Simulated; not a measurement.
The gradient vanishes at this geometry of CH9NSi2 (drawn as N[SiH2]C[SiH3]) (point group C1).

```xyz
13

N      1.5126     0.9473     0.7527
Si    -0.1538     0.7218     1.1273
C     -0.8155    -0.7442     0.1778
Si    -0.3435    -0.7598    -1.6359
H      2.1836     0.2188     0.9384
H      1.9299     1.8548     0.8828
H     -0.4454     0.5141     2.5795
H     -0.8410     1.9726     0.7077
H     -0.4703    -1.6743     0.6427
H     -1.9077    -0.7411     0.2673
H     -0.5717     0.5745    -2.2524
H      1.0861    -1.1281    -1.8069
H     -1.1632    -1.7564    -2.3811
```
Charge 0, spin multiplicity 1.

Task: A frequency calculation with PBE0/def2-TZVP, restricted follows. What does it show?

Result: Minimum. Harmonic wavenumbers (cm⁻¹): 62, 122, 129, 175, 296, 389, 476, 554, 561, 657, 693, 761, 796, 830, 869, 914, 943, 955, 957, 971, 1021, 1073, 1389, 1585, 2164, 2207, 2217, 2225, 2230, 3053, 3105, 3602, 3693. Another start of this set ends 1.05 kJ/mol lower at this level (same bonds; that end against this one: another conformation, N–Si–C–Si torsions 62° against 47°; C1).
